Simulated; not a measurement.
Results of a calculation; reference values are marked as such.
Ni2+, 26 electrons, occupied as [Ar] 3d8. Code: a radial shooting solver on a logarithmic mesh with Libxc functionals. Model: Dirac Kohn-Sham, BLYP, spin-unpolarised, spherical densities, finite nucleus; open shells fill j = l - 1/2 first; Fermi nuclear charge, rms radius 3.7757 fm.

Normalised radial functions P(r) = r R(r) (large component), r in bohr:

r          2p3/2
0.005316  0.0174
0.006091  0.0226
0.006978  0.0293
0.007931  0.0373
0.009086  0.0481
0.01041   0.0619
0.01193   0.0794
0.01366   0.1016
0.01565   0.1296
0.01793   0.1646
0.02055   0.2082
0.02354   0.2620
0.02697   0.3278
0.0309    0.4074
0.0354    0.5027
0.04056   0.6150
0.04647   0.7452
0.05324   0.8934
0.06099   1.0579
0.06988   1.2355
0.08006   1.4207
0.09172   1.6051
0.1051    1.7779
0.1204    1.9259
0.1368    2.0293
0.1568    2.0874
0.1796    2.0804
0.2058    2.0011
0.2357    1.8496
0.2701    1.6349
0.3094    1.3744
0.3545    1.0921
0.4062    0.8149
0.4653    0.5666
0.5331    0.3640
0.6108    0.2139
0.6998    0.1137
0.8017    0.0540
0.9185    0.0226
1.052     0.0082
1.206     0.0025
1.381     0.0007
1.582     0.0001
1.813     0.0000
2.077     0.0000
2.361     0.0000
2.705     0.0000
3.099     0.0000
3.55      0.0000
4.067     0.0000
4.66      0.0000
5.339     0.0000
6.116     0.0000
7.008     0.0000
8.028     0.0000
9.198     0.0000

2p3/2: eigenvalue -858.47 eV, 0 radial nodes, <r> = 0.216 bohr, 90 % of the charge inside 0.354 bohr.

Run time: the calculation behind this needed 0.12 s of wall time on one thread (processor not recorded).
